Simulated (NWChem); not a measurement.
```
            SMILES           formula       geometry optimised at
-  ---------------  ----------------  --------------------------
A        N=c1occo1           C3H3NO2  B3LYP/6-31G* (spherical d)
B  C#C[Si@@H](C)Cl          C3H5ClSi               PBE0/def2-SVP
C     C#CC[SiH2]Cl          C3H5ClSi               PBE0/def2-SVP
D     [OH][Ge][O]C  CH4GeO2, singlet  B3LYP/6-31G* (spherical d)
```

### Question
Rank by dipole moment, lowest first, as NWChem gives it at M06-2X/def2-TZVP. Flexible species stand in one conformer each, which need not be the lowest.

### Answer
D (1.42 D), C (1.69 D), B (1.99 D), A (3.81 D)
